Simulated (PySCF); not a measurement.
Geometry (Å), X unknown:
```json
{"atom": "X1", "x": "0.85", "y": "0.87", "z": "-0.06"}
{"atom": "C2", "x": "2.82", "y": "0.90", "z": "-0.15"}
{"atom": "N3", "x": "3.98", "y": "0.81", "z": "-0.21"}
{"atom": "C4", "x": "0.85", "y": "2.84", "z": "-0.11"}
{"atom": "N5", "x": "0.75", "y": "4.00", "z": "-0.13"}
{"atom": "C6", "x": "-1.12", "y": "1.03", "z": "0.02"}
{"atom": "N7", "x": "-2.26", "y": "1.26", "z": "0.07"}
{"atom": "C8", "x": "-3.61", "y": "1.66", "z": "0.13"}
{"atom": "H9", "x": "-3.67", "y": "2.76", "z": "0.15"}
{"atom": "H10", "x": "-4.08", "y": "1.25", "z": "1.03"}
{"atom": "H11", "x": "-4.14", "y": "1.29", "z": "-0.76"}
{"atom": "C12", "x": "1.05", "y": "-1.10", "z": "-0.02"}
{"atom": "N13", "x": "1.30", "y": "-2.23", "z": "0.00"}
{"atom": "C14", "x": "1.73", "y": "-3.57", "z": "0.02"}
{"atom": "H15", "x": "2.83", "y": "-3.61", "z": "-0.05"}
{"atom": "H16", "x": "1.29", "y": "-4.12", "z": "-0.83"}
{"atom": "H17", "x": "1.41", "y": "-4.05", "z": "0.96"}
```

Total charge 0, multiplicity 1, PBE0-D3(BJ)/def2-SVP geometry.

GIAO shieldings of the other atoms, PBE0, x2c-TZVPall-2c with free s on X and pcSseg-1 elsewhere, two-component X2C with screened spin–orbit coupling, gas phase (PySCF).

```csv
atoms,spin-free (ppm),with spin–orbit (ppm)
N3/N5,-101.7,-100.4
N7/N13,79.7,80.6
C2/C4,55.4,71.9
C6/C12,27.7,37.2
C8/C14,156.6,157.1
H9/H10/H11/H15/H16/H17,27.88,27.89
```

The difference holds spin–orbit coupling.

Q: What is X, and roughly what is its own shielding with spin–orbit coupling?

A: X is palladium (Pd); σ = 1310 ppm at X1. The compound is SMILES C[N+]#[C-]->[Pd]([C]#N)([C]#N)<-[C-]#[N+]C, C6H6N4Pd.

Of two timed runs behind this (inputs of 17 atoms), the shorter took 2.5 min of wall time and the longer 9.8 min, on one thread of AMD EPYC 7R43. The hosts were shared with other jobs.
